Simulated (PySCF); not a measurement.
C₄H₁₀Be, triplet, at a GFN2-xTB geometry (such geometries of metal compounds can be far from the true shape) (a higher spin typed on purpose: for a closed-shell molecule this is an excited state); B3LYP/def2-SV(P) (PySCF).

This input is right and runs as meant.

PySCF was given this input:
```python
from pyscf import gto, scf, dft

mol = gto.M(
    atom='''
Be   -1.04373259   -0.71525915    0.89906567
C     0.79868441   -0.55789319    1.03037466
C     1.32878300   -1.43185965   -0.07478483
H     1.03780163   -0.97705796    2.00445128
H     1.19751604    0.44760552    0.97573429
H     1.09931761   -1.01697095   -1.05436762
H     0.90239270   -2.43301501   -0.02073471
H     2.41748330   -1.53203820   -0.00755653
C    -1.35230370    0.53856017   -0.45610426
C    -0.44942395    1.71019735   -0.74555239
H    -2.35393201    0.88736362   -0.21842887
H    -1.41146337   -0.12791771   -1.31400654
H     0.54331888    1.38588560   -1.05158160
H    -0.35307444    2.35537225    0.12661110
H    -0.85886843    2.31778126   -1.55998267
''',
    basis='def2-sv(p)',
    spin=2,
    verbose=4,
)

mf = dft.UKS(mol)
mf.xc = 'b3lyp'
mf.kernel()
mf.analyze()
```

It converges to -172.90838 Eh.

Edit:
```diff
     basis='def2-sv(p)',
-    spin=2,
 )
```

Predict the outcome of the edited job.

spin was left out for an open shell. The run ends without an error, but with the wrong result: -172.95206 Eh against -172.90838 Eh for the correct input (-27.41 kcal/mol). Signs: electrons (alpha, beta) 19, 19 in place of 20, 18; <S^2> 0.00 in place of 2.01.

Edit:
```diff
 mf.xc = 'b3lyp'
+mf.disp = 'd3-bj'
 mf.kernel()
```

What does the program do after this edit?

The dispersion key is misspelt. The program stops before any SCF cycle: `ValueError: Unknown dispersion version d3-bj.`.

Edit:
```diff
 mf.xc = 'b3lyp'
+mf.max_cycle = 2
 mf.kernel()
```

What does the program do after this edit?

max_cycle is too small for the SCF. The run doesn't converge: `SCF not converged.`.

Edit:
```diff
-H     1.19751604    0.44760552    0.97573429
+H     0.85850915   -0.40706838    1.02217860
```

What does the program do after this edit?

Atom 5 was placed far too close to atom 2. The run ends without an error, but with the wrong result: -162.86855 Eh against -172.90838 Eh for the correct input (10.04 Eh). Signs: nuclear repulsion 166.60 Eh in place of 149.07 Eh.
